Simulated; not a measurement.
Consider the formal hydrolysis of a C–Si bond: `F/C(Cl)=C\[SiH3]` + H₂O → `O/C=C(/F)Cl` + SiH₄.

Calculated with an electronic-structure code (gas phase, PBE0-D4/def2-TZVP geometries, no zero-point term in ΔE). CCSD(T)/CBS is the MP2 limit (def2-TZVPP, def2-QZVPP) plus CCSD(T) − MP2 in def2-TZVPP, frozen cores. This one scheme is used for every species. Double bonds are as drawn, so ΔE can hold a change between cis and trans. Functionals use def2-TZVPP. B3LYP here is the variant with VWN-RPA as its local correlation; programs differ in this. One conformer a species, not always the lowest.

```csv
level,ΔE (kJ/mol),difference from CCSD(T)/CBS
PBE-D4,73.7,-16.5
r2SCAN-D4,78.9,-11.3
PBE0-D4,77.9,-12.3
B3LYP-D4,76.8,-13.4
ωB97X-V,75.8,-14.4
ωB97M-V,81.0,-9.2
PBE,70.7,-19.5
r2SCAN,78.0,-12.2
PBE0,75.1,-15.1
B3LYP,71.9,-18.3
HF/def2-TZVPP,74.6,-15.6
MP2/def2-TZVPP,95.1,4.9
CCSD/def2-TZVPP,84.8,-5.4
HF/def2-QZVPP,75.1,-15.1
HF/CBS(def2),75.1,-15.1
MP2/CBS(def2),100.0,9.8
CCSD(T)/CBS,90.2,0
```

Largest T1 diagnostic among the species: 0.012.

In def2-TZVPP, CCSD(T) changes the Hartree–Fock value by +10.5 kJ/mol (the triples alone add +0.4 kJ/mol) and MP2 changes it by +20.4 kJ/mol. The D4 term adds +4.9 kJ/mol with B3LYP and +2.8 kJ/mol with PBE0; it sums over pairs of atoms, weighted by their polarisabilities, and B3LYP, whose exchange is more repulsive, gets the larger term. From PBE to PBE0 (25 % exact exchange), in def2-TZVPP and without D4, ΔE moves by +4.4 kJ/mol.

CCSD(T)/CBS has its own doubt, a few kJ/mol and more with outer-core shells, so smaller differences from it don't rank the levels.

Wall times of runs on species here (3 to 9 atoms): PBE-D4/def2-TZVPP single point (4 runs), 0.25 to 2.9 s each on 2 to 4 threads; r2SCAN-D4/def2-TZVPP single point (4 runs), 0.45 to 6 s each on 2 to 4 threads; CCSD(T)/def2-QZVPP single point (2 runs), 1.4 to 12 s each on 2 threads; CCSD(T)/def2-TZVPP single point (4 runs), 0.3 s to 1.9 min each on 2 to 4 threads. They ran on Arm Neoverse V1 or Arm Neoverse V2 (where recorded). Some hosts were shared with other jobs. The program was a development build.
